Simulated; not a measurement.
Consider the atomization: `B1C[SiH2][SiH2]O1` → B• + C• + 7 H• + O• + 2 Si•.

Calculated with an electronic-structure code (gas phase, PBE0-D4/def2-TZVP geometries, no zero-point term in ΔE). CBS: MP2 limit from def2 TZ/QZ plus the TZ coupled-cluster correction, frozen cores. This one scheme is used for every species, atoms too. DFT in def2-TZVPP. B3LYP here is the variant with VWN-RPA as its local correlation; programs differ in this. Open shells (•) are unrestricted, without spin–orbit coupling. Spin–orbit coupling would lower the free atoms: a little for B, C, O, Si.

Question: What is ΔE at CCSD(T)/CBS? (An estimate is asked.)

Answer: the program gave: +1058.8 kcal/mol.

Question: What do these levels give: r2SCAN-D4, PBE0-D4, B3LYP-D4, ωB97M-V, r2SCAN, CCSD/def2-TZVPP? (An estimate is asked.)

Answer: The calculation gave: r2SCAN-D4 1064.5, PBE0-D4 1057.4, B3LYP-D4 1058.7, ωB97M-V 1063.0, r2SCAN 1062.9, CCSD/def2-TZVPP 1019.8 kcal/mol.

Largest T1 diagnostic among the species: 0.014.

The D4 term adds +11.4 kcal/mol with B3LYP and +6.0 kcal/mol with PBE0; it sums over pairs of atoms, weighted by their polarisabilities, and B3LYP, whose exchange is more repulsive, gets the larger term. From PBE to PBE0 (25 % exact exchange), in def2-TZVPP and without D4, ΔE moves by −8.3 kcal/mol: exact exchange takes away binding that semilocal exchange gives to molecules.

For atomizations the MP2-based limit and the directly extrapolated one differ by several kJ/mol either way, and by 10 to 25 for some Ge, Se and Sn compounds, so smaller differences from it don't rank the levels.

Wall-clock times of runs on species here (12 atoms): PBE0-D4/def2-TZVPP single point, 3 s; r2SCAN-D4/def2-TZVPP single point, 4.7 s; B3LYP-D4/def2-TZVPP single point, 5 s; wB97M-V/def2-TZVPP single point, 12 s; PBE0-D4/def2-TZVP relaxation, 28 s; CCSD(T)/def2-TZVPP single point, 2.5 min. They ran on 4 threads of Arm Neoverse V2. The hosts were shared, and the program was a development build.
